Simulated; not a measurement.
**A relaxation, step by step**

CH10AlNSi, singlet, PBE0-D4/def2-TZVP. Settings:

```yaml
hamiltonian: {xc: pbe0, dispersion: d4}
relax: {f_tol: 0.005, max_steps: 200}
```

Start, a step off a saddle point along its unstable mode:

```csv
atom,x (Å),y (Å),z (Å)
Al1,-0.1677,0.1816,0.5269
H2,-1.6723,0.8709,-0.3671
C3,1.1380,1.6093,0.5386
N4,-0.8593,-0.7876,1.8402
H5,-1.3434,0.4437,-0.7996
Si6,0.0656,-1.1153,-1.6240
H7,1.1970,2.1237,-0.4246
H8,2.1101,1.1187,0.6888
H9,1.0282,2.3541,1.3283
H10,-1.7877,-0.7918,2.2080
H11,-0.3773,-1.6050,2.1542
H12,-1.0534,-2.0001,-2.0969
H13,1.1439,-2.0013,-1.1309
H14,0.5782,-0.4009,-2.8420
```

| step | energy less the last (meV) | largest force component (eV/Å) |
| --- | --- | --- |
| 1 | 1167.8 | 2.935 |
| 4 | 371.5 | 0.993 |
| 7 | 100.3 | 0.506 |
| 10 | 19.4 | 0.080 |
| 13 | 13.6 | 0.021 |
| 16 | 12.6 | 0.059 |
| 19 | 11.1 | 0.117 |
| 22 | 8.5 | 0.175 |
| 25 | 6.3 | 0.229 |
| 28 | 4.1 | 0.167 |
| 31 | 1.3 | 0.015 |
| 34 (rejected trial) | 6.0 | 0.493 |
| 37 (rejected trial) | 0.6 | 0.134 |
| 40 | 0.2 | 0.056 |
| 43 | 0.0 | 0.004 |
| 45 | 0.0 | 0.003 |

Step 31, positions (Å) and forces (eV/Å):

```json
{"atom": "Al1", "x": "0.188", "y": "-0.131", "z": "0.427", "Fx": "-0.005", "Fy": "0.002", "Fz": "0.001"}
{"atom": "H2", "x": "-2.066", "y": "1.249", "z": "-0.461", "Fx": "-0.002", "Fy": "-0.005", "Fz": "0.003"}
{"atom": "C3", "x": "1.144", "y": "1.551", "z": "0.691", "Fx": "-0.003", "Fy": "-0.008", "Fz": "0.006"}
{"atom": "N4", "x": "-0.800", "y": "-0.785", "z": "1.745", "Fx": "0.012", "Fy": "0.014", "Fz": "-0.010"}
{"atom": "H5", "x": "-1.711", "y": "1.337", "z": "-1.114", "Fx": "-0.002", "Fy": "0.006", "Fz": "-0.001"}
{"atom": "Si6", "x": "0.331", "y": "-1.493", "z": "-1.610", "Fx": "0.003", "Fy": "-0.004", "Fz": "-0.003"}
{"atom": "H7", "x": "1.069", "y": "2.198", "z": "-0.187", "Fx": "0.000", "Fy": "0.009", "Fz": "-0.010"}
{"atom": "H8", "x": "2.210", "y": "1.369", "z": "0.859", "Fx": "0.015", "Fy": "-0.003", "Fz": "-0.001"}
{"atom": "H9", "x": "0.768", "y": "2.109", "z": "1.553", "Fx": "-0.006", "Fy": "0.003", "Fz": "0.003"}
{"atom": "H10", "x": "-0.935", "y": "-0.348", "z": "2.643", "Fx": "-0.003", "Fy": "0.001", "Fz": "0.009"}
{"atom": "H11", "x": "-1.299", "y": "-1.659", "z": "1.707", "Fx": "-0.012", "Fy": "-0.014", "Fz": "0.000"}
{"atom": "H12", "x": "-0.652", "y": "-2.616", "z": "-1.624", "Fx": "0.001", "Fy": "-0.001", "Fz": "0.001"}
{"atom": "H13", "x": "1.682", "y": "-2.102", "z": "-1.794", "Fx": "0.000", "Fy": "0.001", "Fz": "-0.001"}
{"atom": "H14", "x": "0.070", "y": "-0.679", "z": "-2.835", "Fx": "0.001", "Fy": "-0.001", "Fz": "0.002"}
```

Last step (45):

Al1  (0.189, -0.129, 0.410)
H2  (-2.104, 1.161, -0.404)
C3  (1.162, 1.542, 0.677)
N4  (-0.831, -0.764, 1.714)
H5  (-1.761, 1.469, -0.995)
Si6  (0.355, -1.509, -1.613)
H7  (1.105, 2.186, -0.205)
H8  (2.225, 1.348, 0.856)
H9  (0.783, 2.109, 1.532)
H10  (-0.978, -0.321, 2.607)
H11  (-1.337, -1.634, 1.671)
H12  (-0.593, -2.662, -1.607)
H13  (1.723, -2.078, -1.798)
H14  (0.062, -0.718, -2.846)
(Å)

The run took about 2.1 min on 8 CPU threads of an AMD EPYC 7R43 (shared host).
